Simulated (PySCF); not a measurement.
# Unknown compound

The spectra below were simulated for a compound C₃H₁₀NPSi.

$^{1}$H NMR (400 MHz, computed): δ 4.74 (m, 3H), 1.73 (m, 2H), 1.61 (m, 3H), 0.81 (m, 2H).

$^{13}$C{$^{1}$H} NMR (computed): δ 18.5 (CH3), 9.2 (CH2).

Computational details: coordinates at the GFN2-xTB level, σ from GIAO-PBE0/pcSseg-1, in PySCF 2.14.0 with density-fitted response routines (no solvent, averaged over atoms made equivalent by symmetry, fast rotation or ring inversion, one conformer, non-relativistic).

Referencing at the same level of theory: TMS for $^{1}$H and $^{13}$C.

Question: Propose a structure and justify it.

Answer: 
2 carbon signals for 3 carbons: some carbons are equivalent by symmetry or fast rotation. Carbon types of the structure: 2 × CH2, 1 × CH3, leaving 3 H on heteroatoms. δC 18.5: methyl carbon bonded to P. δC 9.2: three-membered-ring carbon; carbons of three-membered rings are unusually shielded. δH 4.74: hydrogen on a silicon bonded to N. δH 1.73, 0.81: hydrogen on a three-membered-ring carbon. δH 1.61: hydrogen on a methyl carbon bonded to P.

The compound is `CP1(=N[SiH3])CC1`.

The shifts were computed for this structure.

Splittings by $^{31}$P in the carbon and heteronuclear signals aren't shown, as no couplings were computed. Shifts are as computed. Against solution values, carbons near 30 ppm lie about +3 ppm off and those near 130 ppm about +5 ppm. Of 1211 compounds with measured shifts, 218 miss one by over three times the rms of a fit or turn the order of signals round; such compounds aren't used in these exercises. Multiplicities follow the n + 1 count of equivalent neighbours, as no J values were calculated; m marks all less simple cases, F and P coupling included.

The PBE0/pcSseg-1 NMR shielding run behind this (16 atoms in its input) took 62 s on one thread (processor not recorded).
